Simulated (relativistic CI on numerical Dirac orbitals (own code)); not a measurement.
# Sensitivity of the levels of Mt54+ to α and to the nuclear radius

These numbers are calculated, not measured: Dirac-Coulomb-Breit CI, separate exchange-only KLI orbitals for each configuration, derivatives by finite differences, unscaled Slater integrals, QED left out (own radial code, finite nucleus).

Configuration list (outside the closed core [Ar] 3d10 4p6 4d10): 4s2 4f9, 4s 4f10, 4f11, 4f10 5s, 4f9 5s2. Levels of other configurations are missing.

With x = (α/α₀)² − 1 an excitation energy changes as ω = ω₀ + qx; K = 2q/ω₀ is the relative enhancement. Terms are leading LS components, so labels can repeat. The field-shift factor is F = δν/δ⟨r²⟩ for the transition from the lowest level.

Lowest level 4s2 4f9 4I°_15/2.

| Level | ω₀ (cm⁻¹) | q (cm⁻¹) | F (GHz/fm²) |
| --- | --- | --- | --- |
| 4s2 4f9 4F°_9/2 | 43751 | 3335 | 3.02 |
| 4s2 4f9 4G°_11/2 | 60691 | 8910 | 5.64 |
| 4s2 4f9 2P°_3/2 | 78312 | 3931 | 5.02 |
| 4s2 4f9 2D°_5/2 | 135278 | 15200 | 11.5 |
| 4s2 4f9 2F°_7/2 | 159954 | 33590 | 17.5 |
| 4s2 4f9 6H°_13/2 | 250549 | 261700 | 82.2 |
| 4s2 4f9 6H°_15/2 | 259758 | 247500 | 79.4 |
| 4s2 4f9 6F°_11/2 | 281159 | 265400 | 84.9 |
| 4s2 4f9 4F°_7/2 | 288012 | 262000 | 84.2 |
| 4s2 4f9 6F°_9/2 | 292100 | 265500 | 85.4 |
| 4s2 4f9 4K°_17/2 | 295711 | 244400 | 81.5 |
| 4s2 4f9 4M°_21/2 | 300763 | 240000 | 81.5 |
| 4s2 4f9 4L°_19/2 | 304371 | 241900 | 81.8 |

At this charge energies of transitions that change n are usually good to better than 1 %, and those within a shell (Δn = 0) to a few per cent.

(1) Which transition from the lowest level has the largest |K|?

Results:

(1) 4s2 4f9 6H°_13/2 at 250549 cm⁻¹, K = 2.09.
